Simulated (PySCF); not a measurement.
# A survey of ³³S NMR shifts

[PySCF 2.14: shieldings: GIAO PBE0/pcSseg-1; geometry from GFN2-xTB; equivalent nuclei averaged; no solvent model; one conformer; relativity neglected]

Shieldings were converted by a linear fit to measured shifts: ³³S: δ = 158.28 − 0.937σ (rms 33.3 ppm, 20 shifts vs sulfate, solution or neat liquid). A few per cent of atoms miss by over 2 rms, more outside the fitted compound classes.

Task: Give the ³³S shifts of `CC1=CCC[SiH2]S1`, `C=C(CF)S[SiH3]`, `CC(=S)[C@@H]1CC[SiH2]1`, `C=C[SiH2]/C=C/SC`, `C=C[Si@@H]1CCSC1`.

Result: 
```csv
compound,environment,δ (ppm)
CC1=CCC[SiH2]S1,"sulfur bonded to C, Si, in a 6-membered ring",-430
C=C(CF)S[SiH3],"sulfur bonded to C, Si",-420
CC(=S)[C@@H]1CC[SiH2]1,thione sulfur,403
C=C[SiH2]/C=C/SC,sulfide sulfur,-263
C=C[Si@@H]1CCSC1,sulfide sulfur,-293
```

Task: Order these by ³³S shift, lowest first.
A. CS(=O)(=O)C[C@H](F)C#N
B. CCC1=CSC[SiH2]1
C. C[SiH2]/C=C/C(C)=S
D. CC(=O)O[C@@H]1CO[SiH2]S1
E. C[SiH2]S/C=C/F
F. C=C[SiH2]/C=C\SC

Result: E (-465 ppm, sulfur bonded to C, Si), D (-399 ppm, sulfur bonded to C, Si, in a 5-membered ring), F (-287 ppm, sulfide sulfur), B (-228 ppm, sulfide sulfur), A (-38 ppm, sulfone sulfur), C (826 ppm, thione sulfur).

Timing: 11 timed runs behind this (PBE0/pcSseg-1 NMR shielding; inputs of 13 to 17 atoms) needed 12 to 80 s of wall time each (median 54 s), on one thread of Arm Neoverse N1 or Arm Neoverse V2 (where recorded). Some hosts were shared with other jobs, which can slow a run.
